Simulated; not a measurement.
One change: `F/C=C\S` becomes `F/C=[CH]\[GeH2][F]`.

PBE0-D4/def2-TZVP geometries, multiplicity 1. Each molecule was computed in one conformer, which needn't be the lowest.

Scalar relativity is left out up to krypton.

```tsv
property	`F/C=C\S`
HOMO energy (ωB97M-V/def2-TZVPP) / eV	-8.66
LUMO energy (PBE/def2-TZVPP) / eV	-0.76
size of the dipole moment (ωB97M-V/def2-TZVPP) / D	1.16
LUMO energy (ωB97M-V/def2-TZVPP) / eV	2.35
LUMO energy (B3LYP/def2-TZVPP) / eV	-0.03
size of the dipole moment (PBE/def2-TZVPP) / D	1.01
```

(1) Give the same properties after the change, and the shifts. (Best estimate.)

Results:

(1) Computed: 
| property | `F/C=[CH]\[GeH2][F]` | shift |
| --- | --- | --- |
| HOMO energy (ωB97M-V/def2-TZVPP) / eV | -10.35 | -1.69 |
| LUMO energy (PBE/def2-TZVPP) / eV | -1.53 | -0.77 |
| size of the dipole moment (ωB97M-V/def2-TZVPP) / D | 2.03 | 0.87 |
| LUMO energy (ωB97M-V/def2-TZVPP) / eV | 1.56 | -0.79 |
| LUMO energy (B3LYP/def2-TZVPP) / eV | -0.81 | -0.78 |
| size of the dipole moment (PBE/def2-TZVPP) / D | 1.96 | 0.95 |

With PBE0 the HOMO falls by 1.58 eV and the LUMO falls by 0.77 eV, so the gap widens by about 0.81 eV. PBE moves the HOMO by -1.47 eV and ωB97M-V by -1.69 eV. Dipoles are sizes alone; their direction can turn.

B3LYP here is the variant with VWN-RPA as its local correlation; programs differ in this.

Positive LUMOs are unbound, so they and the gaps depend on the basis.

Wall-clock times of runs on species here (7 to 9 atoms): PBE0-D4/def2-TZVPP single point (2 runs), 1.9 to 3.3 s each on 2 to 4 threads; B97M-V/def2-TZVPP single point, 6.5 s on 2 threads; PBE0-D4/def2-TZVP vibrational analysis, 62 s on 2 threads; PBE0-D4/def2-TZVP relaxation (2 runs), 15 s to 3.6 min each on 2 to 4 threads. They ran on Arm Neoverse V1 or Arm Neoverse V2. The hosts were shared with other jobs. The program was a development build.
